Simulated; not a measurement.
Values are calculated unless marked as measured or tabulated.
All-electron atom: neutral phosphorus in [Ne] 3s2 3p3 (the NIST ground configuration).

Code: a radial shooting solver on a logarithmic mesh with Libxc functionals. Model: Dirac Kohn-Sham, LDA (Slater exchange, Perdew-Wang correlation), spin-unpolarised, spherical densities, finite nucleus; open shells fill j = l - 1/2 first; Fermi nuclear charge, rms radius 3.1889 fm.

Energy parts (hartree):
| part | energy |
|---|---|
| total | -340.79091 |
| kinetic | 341.72982 |
| electron-nucleus | -814.10528 |
| Hartree | 153.42941 |
| exchange-correlation | -21.84487 |

Orbitals (lengths in bohr, moments of r in powers of bohr; <r^-3> diverges for s and p1/2; r(max) is where P^2 peaks; r(90%) holds 90 % of the orbital's charge):
[
 {"orbital": "1s1/2", "occ.": "2", "eigenvalue (hartree)": "-76.28596", "r(max)": "0.06784", "<r^-3>": "-", "r(90%)": "0.186", "<r^4>": "0.0005460"},
 {"orbital": "2s1/2", "occ.": "2", "eigenvalue (hartree)": "-6.36130", "r(max)": "0.4201", "<r^-3>": "-", "r(90%)": "0.821", "<r^4>": "0.1941"},
 {"orbital": "2p1/2", "occ.": "2", "eigenvalue (hartree)": "-4.59660", "r(max)": "0.3524", "<r^-3>": "-", "r(90%)": "0.812", "<r^4>": "0.1921"},
 {"orbital": "2p3/2", "occ.": "4", "eigenvalue (hartree)": "-4.56296", "r(max)": "0.3542", "<r^-3>": "62.84", "r(90%)": "0.816", "<r^4>": "0.1953"},
 {"orbital": "3s1/2", "occ.": "2", "eigenvalue (hartree)": "-0.51452", "r(max)": "1.565", "<r^-3>": "-", "r(90%)": "2.89", "<r^4>": "30.21"},
 {"orbital": "3p1/2", "occ.": "2", "eigenvalue (hartree)": "-0.20658", "r(max)": "1.822", "<r^-3>": "-", "r(90%)": "3.77", "<r^4>": "89.46"},
 {"orbital": "3p3/2", "occ.": "1", "eigenvalue (hartree)": "-0.20455", "r(max)": "1.830", "<r^-3>": "3.824", "r(90%)": "3.79", "<r^4>": "91.01"}
]

The highest occupied level is 3p3/2 at -5.566 eV. Summed over all electrons, <r^2> = 31.17 bohr^2, which gives a Langevin (diamagnetic) susceptibility term of -24.7 x 10^-6 cm^3/mol. For comparison, the ionisation energy in NIST's Atomic Spectra Database is 10.487 eV (measured). In exact Kohn-Sham theory the highest level is minus the ionisation energy, but local and semilocal functionals leave it too shallow, through self-interaction and a potential that decays too fast; potentials with the right tail come closer. The electron density at the nucleus is 2367 e/bohr^3. The density falls to 0.001 e/bohr^3 at r = 4.28 bohr.

Run on one thread of a shared host, so times are rough (Arm Neoverse V2): 0.05 s of CPU time, 0.05 s wall, 13 iterations on 2309 mesh points.

Beside tabulated values, note that spin-unpolarised runs miss the spin-polarisation part of the exchange energy of open shells.
